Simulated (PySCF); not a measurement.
CuH₆N₂, charge +1, multiplicity 1. Atoms are numbered in the order given.

```xyz
9

Cu     0.0000     0.0000     0.0000
N      0.0000     0.0000     1.9385
H     -0.9071     0.2696     2.3343
H      0.6870     0.6508     2.3343
H      0.2201    -0.9204     2.3343
N      0.0000     0.0000    -1.9385
H     -0.9071    -0.2696    -2.3343
H      0.6870    -0.6508    -2.3343
H      0.2201     0.9204    -2.3343
```
Charge +1, spin multiplicity 1.

Coordinates come from a B3LYP-D3(BJ)/def2-SVP optimisation. The multiplicity is an assumed one; other spin states were not compared.

These are r2SCAN/def2-TZVPD (PySCF) values and carry that method's errors.

Mulliken values depend strongly on the basis, most of all with diffuse functions as here. ESP charges are fitted to the potential on shells at 1.4 to 2.0 van der Waals radii. Atomic charges (e):

| atom | Mulliken | IAO | meta-Löwdin | ESP fit |
|---|---|---|---|---|
| Cu1 | -0.07 | 0.56 | 0.53 | 0.44 |
| N2 | -0.42 | -0.72 | -0.60 | -0.86 |
| H3 | 0.32 | 0.31 | 0.28 | 0.38 |
| H4 | 0.32 | 0.31 | 0.28 | 0.38 |
| H5 | 0.32 | 0.31 | 0.28 | 0.38 |
| N6 | -0.42 | -0.72 | -0.60 | -0.86 |
| H7 | 0.32 | 0.31 | 0.28 | 0.38 |
| H8 | 0.32 | 0.31 | 0.28 | 0.38 |
| H9 | 0.32 | 0.31 | 0.28 | 0.38 |
